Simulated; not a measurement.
An input meant for InCl3⁺ (charge 1, doublet; atoms displaced at random, 0.08 Å in each coordinate).

```yaml
crystal:
  periodic: [false, false, false]
  atoms:
    - {symbol: In, position_ang: [0.003995, 0.012023, 0.108295]}
    - {symbol: Cl, position_ang: [2.459649, 0.060416, 0.052872]}
    - {symbol: Cl, position_ang: [-0.945168, 2.096163, -0.048703]}
    - {symbol: Cl, position_ang: [0.003995, 0.012023, 0.108295]}
basis:
  gaussian: {orbitals: def2-TZVPP, fitting: {mean_field: def2-universal-jkfit}}
total_charge: 1
magnetization: {spin_polarized: true, initial_magnetization: 1}
hamiltonian: {xc: {name: revPBE}}
scf: {omitted_lower_state_checks: [starts]}
output: {forces: true}
```

```sh
$ dft run in.yaml --threads 4 --pin off --events-out ev --progress --plain --max-ram 3916MiB
```

Predict how the program answers.

The input was rejected before any iteration. One atom was put on top of another.
```
Error: two nuclei lie on one point
```

The run behind this (4 atoms in its input) lasted 0.05 s of wall time on 4 threads of Arm Neoverse V1. The host was shared with other jobs. The program was a development build.
